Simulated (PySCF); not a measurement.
## An excited-state table with gaps

TaCpMe4, C9H17Ta (singlet state).
SMILES: `[CH3][Ta+]1234([CH3])([CH3])([CH3])<-[cH]5[cH]->1[cH]->2[cH-]->3[cH]->45`

Theory: TDDFT B3LYP/def2-SVPD, vertical, gas phase, core orbitals frozen in the response, def2 core potentials past Kr (PySCF 2.14.0, density-fitted response routines). Geometry: PBE0-D3(BJ)/def2-SVP; no solvent, vibrations or thermal averaging. Spin–orbit coupling is left out.

Orbital energies (eV): HOMO-3 -7.89, HOMO-2 -7.78, HOMO-1 -6.51, HOMO -6.51, LUMO -2.13, LUMO+1 -1.36, LUMO+2 0.05.

Lowest singlets, with some entries withheld (?). The highest level found (5.33 eV, f 0.021 so far) is left out, since the window may have cut off a degenerate partner. Orbitals of the list HOMO-3 to LUMO+2 that lie within 0.01 eV of each other are written together with a slash and their weights summed (≥ marks a lower bound); for degenerate orbitals outside that list single weights are arbitrary.

```json
{"state": "S1", "ν̃ (cm⁻¹)": "?", "f": "?", "main configurations (H = HOMO, L = LUMO)": "?"}
{"state": "S2", "ν̃ (cm⁻¹)": "?", "f": "?", "main configurations (H = HOMO, L = LUMO)": "?"}
{"state": "S3", "ν̃ (cm⁻¹)": "31280", "f": "0.0045", "main configurations (H = HOMO, L = LUMO)": "H-1/H→L+1 (≥94%)"}
{"state": "S4", "ν̃ (cm⁻¹)": "31310", "f": "0.0046", "main configurations (H = HOMO, L = LUMO)": "H-1/H→L+1 (≥94%)"}
{"state": "S5", "ν̃ (cm⁻¹)": "32990", "f": "0.0001", "main configurations (H = HOMO, L = LUMO)": "H-2→L (93%)"}
{"state": "S6", "ν̃ (cm⁻¹)": "37550", "f": "0.0021", "main configurations (H = HOMO, L = LUMO)": "H-3→L (96%)"}
{"state": "S7", "ν̃ (cm⁻¹)": "37600", "f": "0.0023", "main configurations (H = HOMO, L = LUMO)": "H-4→L (91%)"}
{"state": "S8", "ν̃ (cm⁻¹)": "?", "f": "?", "main configurations (H = HOMO, L = LUMO)": "?"}
{"state": "S9", "ν̃ (cm⁻¹)": "40390", "f": "0.0007", "main configurations (H = HOMO, L = LUMO)": "H-2→L+1 (94%)"}
```

Q: Supply the missing values.

A: 
- S1: ν̃ = 25370 cm⁻¹; f = 0.013; H-1/H→L (≥94%)
- S2: ν̃ = 25400 cm⁻¹; f = 0.013; H-1/H→L (≥94%)
- S8: ν̃ = 40190 cm⁻¹; f = 0.0001; H-5→L (99%)

Q: What is the mean static polarisability from the same response equations?

A: 150.2 au (22.25 Å³), with principal values 146.5, 151.8 and 152.2 au.

Q: Where do the lowest triplets lie (Tamm–Dancoff)?

A: T1 2.88 eV, H-1/H→L (98%); T2 2.89 eV, H-1/H→L (98%); T3 3.62 eV, H-1/H→L+1 (≥96%); T4 3.63 eV, H-1/H→L+1 (≥96%). E(S1) − E(T1) = +0.26 eV.

Q: Which level carries the most intensity, and what share of the listed sum of f?

A: S1/S2, with f = 0.027 of 0.041, 65%.

The TDDFT B3LYP/def2-SVPD run behind this (27 atoms in its input) took 92 s on 2 threads of Intel Xeon 6975P-C, with a peak memory of 2.4 GiB. The host was shared with other jobs.
